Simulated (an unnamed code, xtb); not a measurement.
CH6FSiSn+: which of two structures lies lower

Structure a is a singlet given by its coordinates and structure b is `C[Si@H](F)[SnH2+]`, a singlet. Both are isolated ions in the gas phase, relaxed with BLYP-D3(BJ)/def2-SVP; the shapes shown needn't be the lowest conformers.

a (Å):

```yaml
atoms:
  - { symbol: C, position_ang: [-0.6892, 0.3329, -0.0367] }
  - { symbol: F, position_ang: [1.8776, 0.9572, -0.4648] }
  - { symbol: Si, position_ang: [0.8501, -0.4156, -0.8587] }
  - { symbol: Sn, position_ang: [0.2769, 2.1887, 0.6218] }
  - { symbol: H, position_ang: [0.9676, 2.2887, 2.1926] }
  - { symbol: H, position_ang: [0.2229, 3.5878, -0.3752] }
  - { symbol: H, position_ang: [-1.5217, 0.5595, -0.7308] }
  - { symbol: H, position_ang: [-1.0700, -0.2321, 0.8362] }
  - { symbol: H, position_ang: [0.8222, -0.4741, -2.3408] }
  - { symbol: H, position_ang: [1.4540, -1.5737, -0.1554] }
```

Close contacts (Å): C1–Si3 1.90, C1–Sn4 2.19, F2–Si3 1.76, F2–Sn4 2.29, Si3–Sn4 3.05, C1–H7 1.11, C1–H8 1.11, Si3–H9 1.48, Si3–H10 1.48, Sn4–H5 1.72, Sn4–H6 1.72.

b (Å):

| atom | x (Å) | y (Å) | z (Å) |
| --- | --- | --- | --- |
| C | -1.4576 | 0.0777 | -2.0620 |
| F | -0.1186 | -0.9457 | 0.3368 |
| Si | -0.3956 | -1.2141 | -1.2451 |
| Sn | 2.1282 | -1.0033 | -2.1913 |
| H | -1.5173 | -0.0955 | -3.1560 |
| H | -1.0940 | 1.1051 | -1.8663 |
| H | -2.4830 | -0.0129 | -1.6424 |
| H | -0.7142 | -2.6491 | -1.4893 |
| H | 3.5070 | -0.6136 | -1.2079 |
| H | 2.6532 | -1.2278 | -3.8349 |

Question: Estimate which is lower in electronic energy at CCSD(T)/def2-SVP + ΔMP2/def2-TZVPP, and by roughly how much.

Answer: Too close to call at this level: CCSD(T)/def2-SVP + ΔMP2/def2-TZVPP gives E(b) − E(a) = +0.56 kcal/mol.

Level by level:

```csv
level,geometry,E(b) − E(a) (kcal/mol),departure from the last row (kcal/mol),"job, with rough time for the two"
BLYP-D3(BJ)/def2-SVP,BLYP-D3(BJ)/def2-SVP,−0.40,−0.95,"optimisation, 43 s"
HF/def2-SVP,BLYP-D3(BJ)/def2-SVP,+1.13,+0.58,part of the CCSD(T) run
MP2/def2-SVP,BLYP-D3(BJ)/def2-SVP,+6.06,+5.50,part of the CCSD(T) run
CCSD(T)/def2-SVP,BLYP-D3(BJ)/def2-SVP,+4.85,+4.30,single point
CCSD(T)/def2-SVP + ΔMP2/def2-TZVPP,BLYP-D3(BJ)/def2-SVP,+0.56,,"single point, 18 s"
```

The largest departure from CCSD(T)/def2-SVP + ΔMP2/def2-TZVPP is that of MP2/def2-SVP, 5.50 kcal/mol. Levels run at GFN2-xTB geometries aren't shown. The last row adds to CCSD(T) the change of the MP2 difference between the two basis sets, here −4.30 kcal/mol, a large step that makes the value less sure.

With harmonic frequencies from BLYP-D3(BJ)/def2-SVP (ideal gas, rigid rotor, one conformer each, 298.15 K, 1 atm): on the last row, ΔE + ΔZPE = +0.85, ΔH = +1.77, ΔG = −1.00 kcal/mol.

The correlated steps freeze 11 core orbitals; the filled d shell of Sn is correlated, in a basis made for valence electrons. Atoms past krypton carry core potentials in the def2 sets and no spin–orbit term is included. Mirror images aren't counted in ΔG. Programs: unnamed code; the last row on 2 threads of Intel(R) Xeon(R) 6975P-C (Granite Rapids) on a shared host.

Cost: 12 timed runs behind this (inputs of 10 atoms), on 2 threads of Intel Xeon 6975P-C (Granite Rapids). The machines were shared, so the times are rough. The unnamed code was a development build.
